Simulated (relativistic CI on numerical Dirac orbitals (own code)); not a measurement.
Electric-dipole lines of Fr LXI

These numbers are calculated, not measured: Dirac-Coulomb-Breit CI, orbitals from a KLI potential per configuration, QED by a radiative potential, unscaled Slater integrals (own radial code, finite nucleus).

Configuration list (outside the closed core [Ne]): 3s2 3p6 3d9, 3s2 3p5 3d10, 3s 3p6 3d10, 3s2 3p6 3d8 4s, 3s2 3p6 3d8 4p, 3s2 3p4 3d10 4s, 3s2 3p6 3d8 4d, 3s2 3p4 3d10 4p, 3s2 3p5 3d9 4s, 3s2 3p6 3d8 4f, 3s2 3p4 3d10 4d, 3s2 3p5 3d9 4p, 3s 3p5 3d10 4s, 3s2 3p6 3d7 4s2, 3s 3p5 3d10 4p, 3s2 3p5 3d9 4d, 3s2 3p6 3d7 4s 4p, 3s 3p6 3d9 4s, 3s 3p5 3d10 4d, 3s2 3p5 3d9 4f, 3s2 3p6 3d8 5s, 3p6 3d10 4s, 3s2 3p6 3d7 4p2, 3s2 3p6 3d7 4s 4d, 3s2 3p6 3d8 5p, 3s2 3p5 3d8 4s2, 3s 3p6 3d9 4p, 3p6 3d10 4p, 3s2 3p6 3d7 4p 4d, 3s2 3p6 3d8 5d, 3s2 3p6 3d8 5f, 3s2 3p5 3d8 4s 4p, 3s2 3p6 3d8 5g, 3p6 3d10 4d, 3s 3p6 3d9 4d, 3s2 3p6 3d7 4d2. Levels of other configurations are missing.

| λ vac (nm) | Lower | Upper | A (s⁻¹) | gf | Branching (%) |
| --- | --- | --- | --- | --- | --- |
| 0.33785 | 3s2 3p6 3d9 2D_5/2 [1] | 3s2 3p5 3d9 4d 2F°_7/2 [304] | 1.13e+14 | 1.55e+00 | 95.9 |
| 0.33798 | 3s2 3p6 3d9 2D_5/2 [1] | 3s2 3p5 3d9 4d 2D°_5/2 [303] | 1.26e+14 | 1.29e+00 | 95.6 |
| 0.33871 | 3s2 3p6 3d9 2D_3/2 [2] | 3s2 3p5 3d9 4d 2F°_5/2 [335] | 1.75e+14 | 1.81e+00 | 97.8 |
| 0.33995 | 3s2 3p6 3d9 2D_5/2 [1] | 3s2 3p5 3d9 4d 2F°_7/2 [293] | 8.55e+13 | 1.19e+00 | 96.8 |
| 0.34099 | 3s2 3p6 3d9 2D_5/2 [1] | 3s2 3p5 3d9 4d 2P°_3/2 [289] | 1.42e+14 | 9.93e-01 | 98.4 |
| 0.34114 | 3s2 3p6 3d9 2D_5/2 [1] | 3s2 3p5 3d9 4d 2D°_5/2 [288] | 1.27e+14 | 1.33e+00 | 98.5 |
| 0.36266 | 3s2 3p6 3d9 2D_3/2 [2] | 3s2 3p6 3d8 4f 2F°_5/2 [262] | 5.07e+14 | 6.00e+00 | 99.9 |
| 0.36344 | 3s2 3p6 3d9 2D_5/2 [1] | 3s2 3p6 3d8 4f 2D°_5/2 [235] | 7.33e+14 | 8.71e+00 | 99.0 |
| 0.36351 | 3s2 3p6 3d9 2D_5/2 [1] | 3s2 3p6 3d8 4f 2F°_7/2 [234] | 8.14e+14 | 1.29e+01 | 99.9 |
| 0.36407 | 3s2 3p6 3d9 2D_5/2 [1] | 3s2 3p6 3d8 4f 2P°_3/2 [224] | 6.67e+14 | 5.30e+00 | 98.2 |
| 0.36434 | 3s2 3p6 3d9 2D_3/2 [2] | 3s2 3p6 3d8 4f 2D°_3/2 [257] | 6.39e+14 | 5.08e+00 | 99.9 |
| 0.36456 | 3s2 3p6 3d9 2D_3/2 [2] | 3s2 3p6 3d8 4f 2F°_5/2 [256] | 3.39e+14 | 4.05e+00 | 99.8 |
| 0.37735 | 3s2 3p6 3d9 2D_3/2 [2] | 3s2 3p6 3d8 4f 2P°_1/2 [243] | 6.95e+14 | 2.97e+00 | 99.9 |
| 0.37743 | 3s2 3p6 3d9 2D_5/2 [1] | 3s2 3p6 3d8 4f 2F°_7/2 [174] | 1.37e+14 | 2.34e+00 | 99.8 |
| 0.37757 | 3s2 3p6 3d9 2D_3/2 [2] | 3s2 3p6 3d8 4f 2D°_3/2 [240] | 5.24e+14 | 4.48e+00 | 92.8 |
| 0.37803 | 3s2 3p6 3d9 2D_3/2 [2] | 3s2 3p6 3d8 4f 2F°_5/2 [238] | 4.42e+14 | 5.68e+00 | 95.3 |
| 0.37871 | 3s2 3p5 3d10 2P°_3/2 [3] | 3s2 3p5 3d9 4f 2D_5/2 [392] | 3.63e+14 | 4.68e+00 | 99.0 |
| 0.37873 | 3s2 3p6 3d9 2D_5/2 [1] | 3s2 3p6 3d8 4f 2F°_7/2 [170] | 3.09e+14 | 5.32e+00 | 99.9 |
| 0.37874 | 3s2 3p6 3d9 2D_5/2 [1] | 3s2 3p6 3d8 4f 2D°_5/2 [169] | 3.44e+14 | 4.44e+00 | 99.9 |
| 0.37926 | 3s2 3p5 3d10 2P°_3/2 [3] | 3s2 3p5 3d9 4f 2D_3/2 [390] | 3.78e+14 | 3.26e+00 | 99.0 |
| 0.38054 | 3s2 3p5 3d10 2P°_3/2 [3] | 3s2 3p5 3d9 4f 2P_1/2 [386] | 3.45e+14 | 1.50e+00 | 99.0 |
| 0.38057 | 3s2 3p6 3d9 2D_5/2 [1] | 3s2 3p6 3d8 4f 2P°_3/2 [166] | 2.21e+14 | 1.92e+00 | 99.8 |
| 0.41012 | 3s2 3p6 3d9 2D_5/2 [1] | 3s2 3p5 3d9 4s 2F°_7/2 [72] | 4.70e+13 | 9.48e-01 | 97.4 |
| 1.9557 | 3s2 3p6 3d8 4s 4F_9/2 [6] | 3s2 3p5 3d9 4s 4D°_7/2 [85] | 4.28e+12 | 1.96e+00 | 29.2 |
| 2.8642 | 3s2 3p6 3d8 4p 2G°_9/2 [12] | 3s2 3p6 3d8 4d 2H_11/2 [64] | 2.50e+12 | 3.69e+00 | 98.4 |
| 3.2576 | 3s2 3p6 3d8 4s 4F_9/2 [6] | 3s2 3p6 3d8 4p 4F°_9/2 [36] | 1.05e+12 | 1.67e+00 | 59.5 |
| 3.2604 | 3s2 3p6 3d8 4s 2D_5/2 [8] | 3s2 3p6 3d8 4p 2F°_7/2 [40] | 1.57e+12 | 2.00e+00 | 62.9 |
| 3.2904 | 3s2 3p6 3d8 4s 4F_7/2 [15] | 3s2 3p6 3d8 4p 4G°_9/2 [47] | 1.76e+12 | 2.86e+00 | 99.8 |
| 3.2920 | 3s2 3p6 3d8 4s 4F_9/2 [6] | 3s2 3p6 3d8 4p 4G°_11/2 [35] | 1.77e+12 | 3.45e+00 | 100.0 |
| 3.3087 | 3s2 3p6 3d8 4s 2G_9/2 [19] | 3s2 3p6 3d8 4p 2H°_11/2 [55] | 1.75e+12 | 3.45e+00 | 100.0 |

Terms are leading LS components. Brackets give the number of a level in order of energy, since labels repeat. The list gives strong lines, with weight on those to low levels, without lines whose two gauges differ by over a factor of 2.5, among the lowest 400 of 3960 levels, so that lines to higher ones, which can be the strongest, are missing. Levels whose partners in the same complex of configurations lie outside the list can be far off, and so can their lines. Rates are taken at the computed energies, electric ones in the length gauge.

At this charge energies of transitions that change n are usually good to better than 1 %, and those within a shell (Δn = 0) to a few per cent.

LS names give the leading component of a level, which can be under half, so a name can repeat, a term be missing and a line seem to break the LS rules.

The run behind this took 5.9 s (wall time) on one thread (processor not recorded).
